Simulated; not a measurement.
Reactions of C$_{4}$H$_{6}$O$_{2}$ (`CC(=O)C=CO`).

Isolated molecules relaxed with PBE0-D4/def2-TZVP; ΔE leaves out vibrations. CBS: MP2 limit from def2 TZ/QZ plus the TZ coupled-cluster correction, frozen cores. This one scheme is used for every species, atoms too. Double bonds are as drawn, so ΔE can hold a change between cis and trans. No spin–orbit coupling; open shells (•) take unrestricted orbitals. Spin–orbit coupling would lower the free atoms: a little for C, O. def2 core potentials past Kr. Bonds to Ge, I are less sure, by a few kJ/mol each and by 10 to 20 or more in all where they break to atoms, as the def2 sets lack core-valence functions. Scalar relativity is left out up to krypton. One conformer a species, not always the lowest.

Task: Order these by ΔE at CCSD(T)/CBS, lowest first. (An estimate is asked.)
A. `CC(=O)/C=C\O` + H₂ → `C=CC(C)=O` + H₂O
B. `CC(=O)/C=C\O` → 4 C• + 6 H• + 2 O•
C. `CC(=O)/C=C\O` + `FC(F)F` → `O=C(/C=C/O)C(F)(F)F` + CH₄
D. `CC(=O)/C=C\O` → `[CH2]` (triplet) + `O=C/C=C\O`
E. `CC(=O)/C=C\O` + `BC` → `CB/C=C/O` + `CC=O`
F. `CC(=O)/C=C\O` + HI → `O/C=C\I` + `CC=O`
G. `CC(=O)/C=C\O` + `[OH][GeH]([F])[SH]` → `C[O][GeH]([F])[SH]` + `O=C/C=C\O`
H. `CC(=O)/C=C\O` + `C=[C](C)[AlH2]` → `C=[C](C)[AlH][CH3]` + `O=C/C=C\O`

Result: A (-0.43 eV), H (-0.15 eV), E (0.00 eV), C (+0.48 eV), F (+0.76 eV), G (+0.89 eV), D (+4.83 eV), B (+53.74 eV).

Largest T1 diagnostic: 0.018, for `O=C/C=C\O`.

Wall times of runs on species here: PBE0-D4/def2-TZVP vibrational analysis (16 runs), 0.15 s to 2.5 min each. They ran on 2 to 4 threads of various AMD EPYC, Arm Neoverse and Intel Xeon processors (where recorded), plus one NVIDIA H100 GPU for one of the runs. Some shared hosts and GPUs; development build.
